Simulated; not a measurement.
# Two structures, one formula

Two relaxed structures of CH$_{4}$BFSi, closed shell (PBE0-D4/def2-TZVP; forces vanish, vibrations not checked).

A:

B1  (-0.845, 0.389, -0.529)
C2  (0.309, 1.244, -0.144)
Si3  (0.558, -0.740, 0.032)
F4  (1.887, -1.060, -0.802)
H5  (-2.010, 0.537, -0.360)
H6  (0.220, 2.182, 0.402)
H7  (1.312, 1.165, -0.587)
H8  (0.743, -1.453, 1.319)
(Å)

B:

B1  (-1.255, 0.443, -0.040)
C2  (0.186, 0.710, -0.354)
Si3  (1.059, -0.655, 0.165)
F4  (2.625, -0.880, 0.053)
H5  (-2.125, 1.227, -0.292)
H6  (-1.569, -0.595, 0.487)
H7  (0.588, 1.599, -0.823)
H8  (0.489, -1.849, 0.802)
(Å)

Program: an electronic-structure code. Basis: def2-TZVPP. Cores are frozen in the correlated methods. B3LYP uses VWN-RPA correlation.

(1) Which structure is lower at CCSD(T), and by how much? (An estimate is asked for; the value comes from the calculation.)

The T1 diagnostic stays at or below 0.014.

Answers

(1) By the calculation: B, by 0.566 eV (electronic energy, against the other). By their contacts, A is CH₄BFSi ([F][SiH]1[BH][CH2]1) and B is CH₄BFSi ([BH2][CH][SiH][F]).

All methods give the same order:

```json
{"method": "PBE-D4", "E(B) − E(A) (eV)": "-0.447"}
{"method": "r2SCAN-D4", "E(B) − E(A) (eV)": "-0.486"}
{"method": "PBE0-D4", "E(B) − E(A) (eV)": "-0.460"}
{"method": "B3LYP-D4", "E(B) − E(A) (eV)": "-0.640"}
{"method": "wB97M-V", "E(B) − E(A) (eV)": "-0.552"}
{"method": "HF", "E(B) − E(A) (eV)": "-0.802"}
{"method": "MP2", "E(B) − E(A) (eV)": "-0.608"}
{"method": "CCSD", "E(B) − E(A) (eV)": "-0.592"}
{"method": "CCSD(T)", "E(B) − E(A) (eV)": "-0.566"}
```

Labels in which every atom is bracketed show which atoms are joined, not bond orders.

For scale, one of the runs: CCSD(T)/def2-TZVPP, 191 basis functions, launched by `dft run in.yaml --threads 2 --pin off --events-out ev --progress --plain --max-ram 4352MiB`. Hardware: 2 CPU threads of an Intel Xeon Platinum 8259CL, shared host. Wall time 71 s; peak host memory 2.1 GiB.
